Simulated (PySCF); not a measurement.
Isomers of [C7H16P]+.

All values: PBE0/pcSseg-1 (PySCF) at GFN2-xTB geometries, gas phase, one conformer each.

Problem. Rank by LUMO energy, highest first.
A. `[CH3:1][C:2]([CH3:3])([CH3:4])[CH2:5][PH+:6]1[CH2:7][CH2:8]1` (charge +1) with C2–C5–P6–C7 94°
B. `[CH3:1][CH:2]([CH3:3])[C@@H:4]1[CH2:5][PH2+:6][C@@H:7]1[CH3:8]` (charge +1) with C1–C2–C4–C5 47°, C2–C4–C5–P6 -102°, C4–C5–P6–C7 -17°, C5–P6–C7–C8 145°, C2–C4–C7–P6 101°
C. `[CH2:1]=[CH:2][P@H+:3]([CH3:4])[CH2:5][CH2:6][CH2:7][CH3:8]` (charge +1) with C1–C2–P3–C4 -121°, C2–P3–C5–C6 174°, P3–C5–C6–C7 56°, C5–C6–C7–C8 174°
D. `[CH3:1][CH:2]([CH3:3])[P@@H+:4]([CH3:5])[CH:6]1[CH2:7][CH2:8]1` (charge +1) with C1–C2–P4–C5 179°, C2–P4–C6–C7 92°
E. `[CH3:1][CH:2]([CH3:3])[C@@H:4]1[CH2:5][CH2:6][P@@H+:7]1[CH3:8]` (charge +1) with C1–C2–C4–C5 172°, C2–C4–C5–C6 -140°, C4–C5–C6–P7 19°, C5–C6–P7–C8 99°, C2–C4–P7–C6 140°
F. `[CH3:1][P+:2]1([CH3:3])[CH2:4][CH2:5][CH2:6][CH2:7][CH2:8]1` (charge +1) with C1–P2–C4–C5 73°, P2–C4–C5–C6 57°, C4–C5–C6–C7 -67°, C5–C6–C7–C8 67°

Solution. F (-3.18 eV), D (-3.63 eV), E (-4.78 eV), A (-5.02 eV), C (-5.24 eV), B (-5.38 eV).

Problem. Rank by the highest Hirshfeld charge on any atom, lowest value first.
A. `[CH3:1][C:2]([CH3:3])([CH3:4])[CH2:5][PH+:6]1[CH2:7][CH2:8]1` (charge +1) with C2–C5–P6–C7 94°
B. `[CH3:1][P+:2]1([CH3:3])[CH2:4][CH2:5][CH2:6][CH2:7][CH2:8]1` (charge +1) with C1–P2–C4–C5 73°, P2–C4–C5–C6 57°, C4–C5–C6–C7 -67°, C5–C6–C7–C8 67°
C. `C1[P@H+]([C@@H]1C)C(C)(C)C`
D. `[CH3:1][CH2:2][C@@H:3]1[C@@H:4]([CH2:5][CH3:6])[PH+:7]1[CH3:8]` (charge +1) with C1–C2–C3–C4 154°, C3–C4–C5–C6 153°
E. `[CH3:1][PH+:2]1[CH2:3][CH2:4][CH2:5][CH2:6][CH2:7][CH2:8]1` (charge +1) with C1–P2–C3–C4 -176°, P2–C3–C4–C5 -50°, C3–C4–C5–C6 74°, C4–C5–C6–C7 -107°
F. `[CH2:1]=[C:2]([CH3:3])[PH2+:4][CH2:5][CH2:6][CH2:7][CH3:8]` (charge +1) with C1–C2–P4–C5 -111°, C2–P4–C5–C6 169°, P4–C5–C6–C7 51°, C5–C6–C7–C8 59°

Solution. C (+0.411 e), D (+0.426 e), A (+0.445 e), F (+0.460 e), E (+0.474 e), B (+0.485 e).

All values together:

| SMILES | HOMO (eV) | LUMO (eV) | lowest IAO charge (e) | highest IAO charge (e) | lowest Hirshfeld charge (e) | highest Hirshfeld charge (e) |
| --- | --- | --- | --- | --- | --- | --- |
| C[P+]1(C)CCCCC1 | -12.98 | -3.18 | -0.641 (C) | +1.206 (P) | -0.125 (C) | +0.485 (P) |
| C[C@@H]1C[P@H+]1C(C)(C)C | -13.04 | -4.92 | -0.438 (C) | +0.842 (P) | -0.106 (C) | +0.411 (P) |
| C=C(C)[PH2+]CCCC | -12.46 | -5.19 | -0.461 (C) | +0.909 (P) | -0.111 (C) | +0.460 (P) |
| CC(C)(C)C1C[PH2+]C1 | -12.76 | -5.35 | -0.452 (C) | +0.889 (P) | -0.114 (C) | +0.490 (P) |
| CC(C)[P@@H+](C)C1CC1 | -13.01 | -3.63 | -0.640 (C) | +1.067 (P) | -0.122 (C) | +0.468 (P) |
| CC(C)(C)C[PH+]1CC1 | -13.15 | -5.02 | -0.436 (C) | +0.922 (P) | -0.115 (C) | +0.445 (P) |
| CC[P@@H+]1CCC[C@@H]1C | -13.54 | -3.98 | -0.467 (C) | +1.009 (P) | -0.104 (C) | +0.465 (P) |
| CC(C)[C@@H]1CC[P@@H+]1C | -13.11 | -4.78 | -0.634 (C) | +1.004 (P) | -0.113 (C) | +0.473 (P) |
| CC[C@@H]1[C@@H](CC)[PH+]1C | -12.89 | -4.74 | -0.615 (C) | +0.876 (P) | -0.108 (C) | +0.426 (P) |
| CC(C)[C@@H]1C[PH2+][C@@H]1C | -13.02 | -5.38 | -0.450 (C) | +0.857 (P) | -0.115 (C) | +0.469 (P) |
| C=C[P@H+](C)CCCC | -12.84 | -5.24 | -0.639 (C) | +1.072 (P) | -0.119 (C) | +0.472 (P) |
| C[PH+]1CCCCCC1 | -13.03 | -3.72 | -0.637 (C) | +1.056 (P) | -0.121 (C) | +0.474 (P) |

Conformers: `[CH3:1][P+:2]1([CH3:3])[CH2:4][CH2:5][CH2:6][CH2:7][CH2:8]1` (charge +1) with C1–P2–C4–C5 73°, P2–C4–C5–C6 57°, C4–C5–C6–C7 -67°, C5–C6–C7–C8 67°; `[CH2:1]=[C:2]([CH3:3])[PH2+:4][CH2:5][CH2:6][CH2:7][CH3:8]` (charge +1) with C1–C2–P4–C5 -111°, C2–P4–C5–C6 169°, P4–C5–C6–C7 51°, C5–C6–C7–C8 59°; `[CH3:1][C:2]([CH3:3])([CH3:4])[CH:5]1[CH2:6][PH2+:7][CH2:8]1` (charge +1) with C2–C5–C6–P7 142°, C5–C6–P7–C8 -14°, C6–P7–C8–C5 14°, C2–C5–C8–P7 -142°; `[CH3:1][CH:2]([CH3:3])[P@@H+:4]([CH3:5])[CH:6]1[CH2:7][CH2:8]1` (charge +1) with C1–C2–P4–C5 179°, C2–P4–C6–C7 92°; `[CH3:1][C:2]([CH3:3])([CH3:4])[CH2:5][PH+:6]1[CH2:7][CH2:8]1` (charge +1) with C2–C5–P6–C7 94°; `[CH3:1][CH2:2][P@@H+:3]1[CH2:4][CH2:5][CH2:6][C@@H:7]1[CH3:8]` (charge +1) with C1–C2–P3–C4 -67°, C2–P3–C4–C5 -135°, P3–C4–C5–C6 37°, C4–C5–C6–C7 -52°, C5–C6–C7–C8 164°; `[CH3:1][CH:2]([CH3:3])[C@@H:4]1[CH2:5][CH2:6][P@@H+:7]1[CH3:8]` (charge +1) with C1–C2–C4–C5 172°, C2–C4–C5–C6 -140°, C4–C5–C6–P7 19°, C5–C6–P7–C8 99°, C2–C4–P7–C6 140°; `[CH3:1][CH2:2][C@@H:3]1[C@@H:4]([CH2:5][CH3:6])[PH+:7]1[CH3:8]` (charge +1) with C1–C2–C3–C4 154°, C3–C4–C5–C6 153°; `[CH3:1][CH:2]([CH3:3])[C@@H:4]1[CH2:5][PH2+:6][C@@H:7]1[CH3:8]` (charge +1) with C1–C2–C4–C5 47°, C2–C4–C5–P6 -102°, C4–C5–P6–C7 -17°, C5–P6–C7–C8 145°, C2–C4–C7–P6 101°; `[CH2:1]=[CH:2][P@H+:3]([CH3:4])[CH2:5][CH2:6][CH2:7][CH3:8]` (charge +1) with C1–C2–P3–C4 -121°, C2–P3–C5–C6 174°, P3–C5–C6–C7 56°, C5–C6–C7–C8 174°; `[CH3:1][PH+:2]1[CH2:3][CH2:4][CH2:5][CH2:6][CH2:7][CH2:8]1` (charge +1) with C1–P2–C3–C4 -176°, P2–C3–C4–C5 -50°, C3–C4–C5–C6 74°, C4–C5–C6–C7 -107°.

Timing: 12 timed runs behind this (PBE0/pcSseg-1 NMR shielding; inputs of 24 atoms) took 45 s to 3.4 min of wall time each (median 86 s), on one thread of Arm Neoverse V2 or Intel Xeon Platinum 8488C (where recorded). Some hosts were shared with other jobs.
